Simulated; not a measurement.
Question: Spin polarisation of the 4p1 shell in As2+. Start: [Ar] 3d10 4s2 4p(up 0.5, down 0.5); electrons of 4p are moved from spin down to spin up, other shells keep equal spins. Calculated with a radial shooting solver on a logarithmic mesh with Libxc functionals: scalar-relativistic Kohn-Sham, r2SCAN, spin-polarised, spherical densities, finite nucleus; meta-GGA in the generalised Kohn-Sham scheme; Fermi nuclear charge, rms radius of each element as measured or else 0.836 A^(1/3) + 0.57 fm. Estimate the energy gained and the exchange splitting at a moment of 1 Bohr magnetons.

Answer: At moment 1 the spin-polarisation energy is -0.427 eV and the 4p exchange splitting 1.786 eV, that is 1.786 eV per Bohr magneton; E = -I m^2/4 would give I = 1.710 eV.

Cost: two timed runs behind this needed 0.18 s of wall time each, on one thread (processor not recorded).
